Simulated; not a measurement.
`F[Si]O[SiH3]` + CH₃SH → `CS[Si]O[SiH3]` + H–F at 700 K and 1 bar (ligand exchange at the Si–F bond).

Computed with an electronic-structure code on PBE0-D4/def2-TZVP structures; ΔE is electronic, products minus reactants. CCSD(T)/CBS is the MP2 limit (def2-TZVPP, def2-QZVPP) plus CCSD(T) − MP2 in def2-TZVPP, frozen cores. This one scheme is used for every species. One conformer a species, not always the lowest.

```csv
species,CCSD(T)/CBS energy (Eh),H − E (kJ/mol),S (J/(mol·K))
`F[Si]O[SiH3]`,-755.04483,146.2,431.2
CH₃SH,-438.22835,160.2,309.0
`CS[Si]O[SiH3]`,-1092.84576,269.7,525.6
H–F,-100.39570,45.2,198.5
```

H − E and S are ideal-gas, rigid-rotor, harmonic terms from PBE0-D4/def2-TZVP, for one conformer and one mirror image of each species. 1 Eh = 2625.50 kJ/mol, R = 8.31446 J/(mol·K).

**Question.** By hand: ΔE, ΔH, ΔS and ΔG.

**Answer.** ΔE = (-1092.84576) + (-100.39570) − (-755.04483) − (-438.22835) = 0.03172 Eh = 83.3 kJ/mol. Δ(H − E) = 269.7 + 45.2 − 146.2 − 160.2 = 8.5, so ΔH = 91.8 kJ/mol. ΔS = 525.6 + 198.5 − 431.2 − 309.0 = -16.1 J/(mol·K). ΔG = 91.8 − 700 × (-16.1)/1000 = 103.1 kJ/mol.

**Question.** By hand: the equilibrium constant, and the temperature at which ΔG would vanish if ΔH and ΔS stayed fixed.

**Answer.** log₁₀ K = −ΔG/(RT ln 10) = -7.7. ΔH and −TΔS have one sign here, so there is no such temperature.

ΔH outweighs TΔS. A doubt of 5 kJ/mol in ΔE shifts log₁₀ K by 0.4 here. Other conformers and mirror images would add mixing entropy, several J/(mol·K) or more a flexible species. Modes under 60 cm⁻¹, often nearly free rotors, make the harmonic entropy too high. These are equilibria of isolated gas molecules and say nothing of rates. Largest T1 diagnostic: 0.014 (customary marks: 0.02 for closed shells, 0.045 for open ones).

Wall-clock times of runs on species here (2 to 11 atoms): PBE0-D4/def2-TZVPP single point (4 runs), 0.15 to 2.9 s each; CCSD(T)/def2-QZVPP single point (2 runs), 0.75 to 14 s each; CCSD(T)/def2-TZVPP single point (4 runs), 0.25 s to 1.7 min each; MP2/def2-QZVPP single point (2 runs), 20 to 23 s each; PBE0-D4/def2-TZVP relaxation (4 runs), 0.76 to 84 s each; PBE0-D4/def2-TZVP vibrational analysis (4 runs), 1.2 s to 2.1 min each. They ran on 2 to 4 threads of Intel Xeon 6975P-C or Intel Xeon Platinum 8488C (where recorded). Some hosts were shared, and the program was a development build.
